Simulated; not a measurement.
Results of a calculation; reference values are marked as such.
Q: These are the eigenvalues of the occupied orbitals of an atom or ion with whole-number occupations (hartree). Code: a radial shooting solver on a logarithmic mesh with Libxc functionals. Model: Dirac Kohn-Sham, PBEsol, spin-unpolarised, spherical densities, finite nucleus; Fermi nuclear charge, rms radius of each element as measured or else 0.836 A^(1/3) + 0.57 fm.

orbital  eigenvalue
1s1/2     -4964.049
2s1/2     -950.5101
2p1/2     -919.9821
2p3/2     -726.5658
3s1/2     -245.0495
3p1/2     -230.7973
3p3/2     -185.5004
3d3/2     -162.9041
3d5/2     -154.0633
4s1/2     -64.99702
4p1/2     -58.38699
4p3/2     -46.20182
4d3/2     -35.70099
4d5/2     -33.51345
4f5/2     -19.67393
4f7/2     -19.07438
5s1/2     -15.17681
5p1/2     -12.47562
5p3/2      -9.37386
5d3/2      -5.40837
5d5/2      -4.94788
6s1/2      -2.57318
6p1/2      -1.77940
6p3/2      -1.30192
5f5/2      -0.69448
5f7/2      -0.63493

Which element is it, and in what charge state? The configuration may be excited. Open shells, if any, fill j = l - 1/2 first.

A: Z = 98, californium, charge +2: Cf2+ in [Rn] 5f10. The list shows which subshells hold electrons but not how many an open one holds; the 1s level, -4964 hartree, gives Z - s = 99.6 by -(Z - s)^2/2, which with screening and relativity narrows Z to a few neighbours, and the depths of the outer levels then fix element, charge and occupations together.

Timing: the run behind this needed 0.26 s on one thread (processor not recorded).
